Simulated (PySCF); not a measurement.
## Effect of structural changes

The calculation used PySCF, quadratic response CAM-B3LYP/aug-cc-pVDZ first hyperpolarisability, Taylor convention, gas phase. Geometry: PBE0-D3(BJ)/def2-SVP.

Each molecule in one low-energy conformer. The parent is C=Cc1ncncn1.

(1) How does the norm of the vector part βᵢ = ⅓ Σⱼ (βᵢⱼⱼ + βⱼᵢⱼ + βⱼⱼᵢ) of the static first hyperpolarisability change along this series?
- C=Cc1ncncn1 (base)
- F/C=C/c1ncncn1 (H replaced by F)
- O/C=C/c1ncncn1 (H replaced by OH)
- CO/C=C/c1ncncn1 (H replaced by OCH3)

## Answers

(1) 
```csv
molecule,static β vector norm (au),static β HRS (au),S1 (eV)
C=Cc1ncncn1,224,115,4.41
F/C=C/c1ncncn1,611,258,4.51
O/C=C/c1ncncn1,856,365,4.61
CO/C=C/c1ncncn1,996,430,4.61
```
The norm of the vector part βᵢ = ⅓ Σⱼ (βᵢⱼⱼ + βⱼᵢⱼ + βⱼⱼᵢ) of the static first hyperpolarisability is lowest for C=Cc1ncncn1 and highest for CO/C=C/c1ncncn1.

Timing: 4 timed runs behind this (inputs of 13 to 17 atoms) took 42 to 98 s of wall time each, on one thread of various Arm Neoverse and Intel Xeon processors. The hosts were shared with other jobs.
